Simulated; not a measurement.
A set of 12 reactions (ligand exchange), with CCSD(T)/CBS values in kJ/mol:

| reaction | ΔE |
| --- | --- |
| `CB(O)[SiH2][SiH3]` + `[SH][GeH3]` → `[SiH3][SiH2][S][GeH3]` + `CBO` | -82.2 |
| `BC(=C)C[SiH3]` + `[OH][Sc]([F])[Cl]` → `[F][Sc]([Cl])[O][SiH3]` + `BC(=C)C` | -113.9 |
| `OCO[SiH2]O` + `N[SiH2][AlH2]` → `O[SiH2]N[SiH2][AlH2]` + `OCO` | 33.0 |
| `O[Si@H](Cl)[Si@H](F)Cl` + `[SH][GeH2][Cl]` → `O[SiH](Cl)[S][GeH2][Cl]` + `F[SiH2]Cl` | -91.2 |
| `OCB(O)O` + NH₃ → `NB(O)CO` + H₂O | 40.5 |
| `F[CH2][AlH][SiH3]` + `O[SiH2][AlH2]` → `[AlH2][SiH2][O][AlH][SiH3]` + `CF` | -239.8 |
| `N=C(S)[SiH2]O` + `[SiH3]S` → `O[SiH2]S[SiH3]` + `N=CS` | -67.8 |
| `C#C[Se]BF` + `N[SiH3]` → `FBN[SiH3]` + `C#C[SeH]` | -61.8 |
| `SC[SiH2][SbH2]` + NH₃ → `N[SiH2][SbH2]` + CH₃SH | -37.7 |
| `CC[O][Sn]([Cl])([O]CC)[O]CC` + H–F → `CC[O][Sn]([F])([O]CC)[O]CC` + HCl | 39.8 |
| `CBCS` + `NCS` → `CBSCN` + CH₃SH | -91.2 |
| `BCC(O)=S` + `CNBN` → `BNBNC` + `CC(O)=S` | -142.5 |

Calculated with an electronic-structure code (gas phase, PBE0-D4/def2-TZVP geometries, no zero-point term in ΔE). CCSD(T)/CBS is the MP2 limit (def2-TZVPP, def2-QZVPP) plus CCSD(T) − MP2 in def2-TZVPP, frozen cores. This one scheme is used for every species. Functionals use def2-TZVPP. B3LYP here is the variant with VWN-RPA as its local correlation; programs differ in this. def2 core potentials past Kr. For Ge, Sb, Sc, Se, Sn outer-core shells are correlated without core-valence functions, which leaves a few kJ/mol of doubt a bond. Scalar relativity is left out up to krypton. One conformer a species, not always the lowest. Close contacts that the SMILES don't draw, and that count in the energies: H···Al 1.82 Å in `[AlH2][SiH2][O][AlH][SiH3]`; S···B 2.15 Å in `CBCS`.

**Question.** Give the mean, mean absolute and largest difference (level minus CCSD(T)/CBS, kJ/mol) for: r2SCAN-D4, B3LYP-D4, B2PLYP, PBE, PBE0, B3LYP, HF/def2-TZVPP, MP2/def2-TZVPP, CCSD(T)/def2-TZVPP, HF/def2-QZVPP, MP2/def2-QZVPP, SCS-MP2/def2-QZVPP, HF/CBS(def2), CCSD/CBS(def2). (An estimate is asked.)

**Answer.** The program gave:
```csv
level,mean,mean absolute,largest
r2SCAN-D4,-0.1,4.5,-15.5
B3LYP-D4,0.8,4.5,12.4
B2PLYP,0.2,5.5,16.2
PBE,4.9,6.9,22.5
PBE0,2.7,4.4,15.1
B3LYP,2.0,9.3,31.9
HF/def2-TZVPP,-2.3,14.4,51.2
MP2/def2-TZVPP,-1.0,3.4,-10.5
CCSD(T)/def2-TZVPP,0.8,2.0,5.2
HF/def2-QZVPP,-2.9,14.7,49.9
MP2/def2-QZVPP,-1.6,3.7,-11.7
SCS-MP2/def2-QZVPP,-1.7,3.2,-6.2
HF/CBS(def2),-3.0,14.7,49.7
CCSD/CBS(def2),-0.1,2.3,9.2
```

The largest T1 diagnostic in the set is 0.017, for `CC(O)=S` (customary mark 0.02).

CCSD(T)/CBS is a level of theory with its own doubt, and the functionals carry their triple-zeta basis error, so these figures describe this set and don't rank the functionals.

Wall times of runs on species here (2 to 26 atoms): PBE0-D4/def2-TZVPP single point (46 runs), 0.15 to 7 s each on 2 to 11 threads, plus one NVIDIA H100 GPU for 3 of the runs; r2SCAN-D4/def2-TZVPP single point (46 runs), 0.45 to 9.5 s each on 2 to 11 threads, plus one NVIDIA H100 GPU for 3 of the runs; PBE0-D4/def2-TZVP relaxation (46 runs), 0.65 s to 2.4 min each on 2 to 11 threads, plus one NVIDIA H100 GPU for 4 of the runs; PBE0-D4/def2-TZVP vibrational analysis (30 runs), 0.8 s to 5 min each on 2 to 4 threads, plus one NVIDIA H100 GPU for one of the runs. They ran on various AMD EPYC, Arm Neoverse and Intel Xeon processors (where recorded). Some hosts and some GPUs were shared with other jobs. The program was a development build.
